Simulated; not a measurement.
FH5O2Si2, SMILES `O[SiH2][SiH](O)F`. The species carries charge 0 and has multiplicity 1.

```xyz
10

O     1.272   -1.141    0.476
Si    0.856   -0.115   -0.765
Si   -1.143    0.769    0.102
O    -1.615   -0.274    1.270
F    -0.846    2.218    0.716
H     2.092   -1.633    0.413
H     0.656   -0.866   -2.039
H     1.922    0.896   -1.012
H    -2.282    0.944   -0.826
H    -0.912   -0.798    1.665
```

Task: List the harmonic frequencies (cm⁻¹, unscaled) at PBE0-D4/def2-TZVP. (Estimate.)

Result: Computed: 45, 104, 157, 218, 275, 334, 387, 422, 514, 714, 764, 778, 836, 843, 853, 918, 945, 958, 972, 2190, 2200, 2247, 3873, 3915.

Task: Is this a minimum?

Result: Yes, all 24 modes are real.

Task: Give the ideal-gas thermochemistry at 298.15 K and 1 bar (rigid rotor, harmonic oscillator; point group C1, symmetry number 1).

Result: Zero-point energy 152.3 kJ/mol; H(298) − E = 175.5 kJ/mol; entropy 366.3 J/(mol·K), of which translation 167.7, rotation 114.8, vibration 83.8; G(298) − E = 66.3 kJ/mol. Modes under 100 cm⁻¹ are hindered rotations or soft bends, so the harmonic entropy is rough.

Task: And at 400, 500, 600, 800 and 1000 K?

Result: 
```
T (K)  H − E (kJ/mol)  S (J/mol/K)  G − E (kJ/mol)
  400           188.9        404.8            27.0
  500           203.8        438.1           -15.2
  600           220.0        467.6           -60.5
  800           255.2        518.1          -159.2
 1000           292.9        560.1          -267.2
```

Wall-clock times of runs on this molecule (10 atoms): PBE0-D4/def2-TZVP relaxation, 22 s; PBE0-D4/def2-TZVP vibrational analysis, 84 s. They ran on 4 threads (processor not recorded). The program was a development build.
